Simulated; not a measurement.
Au(CO)(CN) (AuC2NO). Charge 0, multiplicity 1. Geometry PBE-D4/def2-SVP; atoms count from 1.

Cartesian coordinates in Å:
```
Au -0.0229 0.0019 -0.0075
C -1.8549 0.1429 -0.6310
O -2.9358 0.2261 -0.9994
C 1.8511 -0.1425 0.6298
N 2.9625 -0.2284 1.0081
```

In the def2 sets Au takes a core potential; there is no spin–orbit coupling.

Estimate the Mulliken populations from the PBE0/def2-TZVP orbitals of the program.


```json
{"atom": "Au1", "charge (e)": "0.35", "d electrons": "9.31"}
{"atom": "C2", "charge (e)": "0.09", "d electrons": "–"}
{"atom": "O3", "charge (e)": "-0.01", "d electrons": "–"}
{"atom": "C4", "charge (e)": "-0.33", "d electrons": "–"}
{"atom": "N5", "charge (e)": "-0.10", "d electrons": "–"}
```
Mulliken values depend strongly on the basis.

And the Mayer bond orders between heavy atoms (over 0.3)?

Au1–C2 0.99 (1.94 Å); Au1–C4 0.86 (1.98 Å); C2–O3 2.42 (1.15 Å); C4–N5 2.92 (1.18 Å).
